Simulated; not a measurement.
Task: The mean radii <r> (bohr) of the occupied orbitals of an atom or ion are listed with their occupations. All-electron calculation, non-relativistic Kohn-Sham, exchange-only B88, spin-polarised, spherical densities, point nucleus. Program: a radial shooting solver on a logarithmic mesh with Libxc functionals.

| orbital | occ. | <r> |
|---|---|---|
| 1s down | 1 | 0.01412 |
| 1s up | 1 | 0.01412 |
| 2s up | 1 | 0.05876 |
| 2s down | 1 | 0.05876 |
| 2p up | 3 | 0.04946 |
| 2p down | 3 | 0.04946 |
| 3s up | 1 | 0.1446 |
| 3s down | 1 | 0.1446 |
| 3p up | 3 | 0.1366 |
| 3p down | 3 | 0.1366 |
| 3d up | 5 | 0.1177 |
| 3d down | 5 | 0.1177 |
| 4s up | 1 | 0.3006 |
| 4s down | 1 | 0.3006 |
| 4p up | 3 | 0.2978 |
| 4p down | 3 | 0.2978 |
| 4d up | 5 | 0.2895 |
| 4d down | 5 | 0.2895 |
| 4f up | 7 | 0.2686 |
| 4f down | 7 | 0.2686 |
| 5s up | 1 | 0.5955 |
| 5s down | 1 | 0.5955 |
| 5p up | 3 | 0.6122 |
| 5p down | 3 | 0.6121 |
| 5d up | 5 | 0.6543 |
| 5d down | 5 | 0.6539 |
| 6s up | 1 | 1.307 |
| 6s down | 1 | 1.294 |
| 5f up | 7 | 0.7907 |
| 5f down | 7 | 0.7854 |
| 6p up | 3 | 1.444 |
| 6p down | 3 | 1.427 |
| 6d up | 5 | 2.032 |
| 7s up | 1 | 3.623 |
| 7s down | 1 | 4.197 |

Name the element and its charge. Open shells, if any, are filled with parallel spins first.

Result: Z = 107, bohrium, charge 0: Bh in [Rn] 5f14 6d5 7s2. The 1s radius gives Z: for a bare nucleus <r> = 1.5/Z, 0.01402 bohr for Z = 107, and screening makes it slightly larger (0.01412 here). The occupations add up to 107, and the charge is Z minus that.

Timing: the calculation behind this needed 0.51 s of wall time on one thread of Arm Neoverse N1. The host was shared with other jobs, which can slow a run.
